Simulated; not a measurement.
Problem. Species: the radium ion Ra12+. Configuration: [Xe] 4f14 5d8. Method: Dirac Kohn-Sham, exchange-only PBE, spin-unpolarised, spherical densities, finite nucleus; open shells fill j = l - 1/2 first; Fermi nuclear charge, rms radius 5.7211 fm; computed with a radial shooting solver on a logarithmic mesh with Libxc functionals. Some entries of the table are withheld. Estimate them.

orbital,occ.,eigenvalue (eV),<r^2> (bohr^2),<1/r> (bohr^-1)
1s1/2,2,-104092.5,0.0002965,113.4
2s1/2,2,-19266.24,0.004399,28.42
2p1/2,2,-18571.87,0.003055,28.39
2p3/2,4,-15496.50,0.004226,21.65
3s1/2,2,-4918.370,0.02844,10.38
3p1/2,2,-4600.041,0.02564,10.30
3p3/2,4,-3899.855,0.03184,8.525
3d3/2,4,-3382.340,(1),8.428
3d5/2,6,-3237.072,(2),8.054
4s1/2,2,-1345.444,0.1334,4.442
4p1/2,2,-1203.430,0.1338,4.335
4p3/2,4,-1024.852,0.1625,3.723
4d3/2,4,-794.8636,0.1641,3.539
4d5/2,6,-761.6305,0.1735,3.408
4f5/2,6,-460.4995,0.1730,3.122
4f7/2,8,-452.2016,0.1779,3.073
5s1/2,2,(3),0.5843,1.954
5p1/2,2,-366.5033,0.6382,1.848
5p3/2,4,-325.3818,0.7661,1.634
5d3/2,4,-244.9820,0.9568,1.436
5d5/2,4,-238.5730,1.005,1.393

Solution. 
(1) 3d3/2 <r^2> (bohr^2): 0.02403
(2) 3d5/2 <r^2> (bohr^2): 0.02569
(3) 5s1/2 eigenvalue (eV): -420.2444

Timing: the run behind this took 0.14 s (wall time) on one thread (processor not recorded).
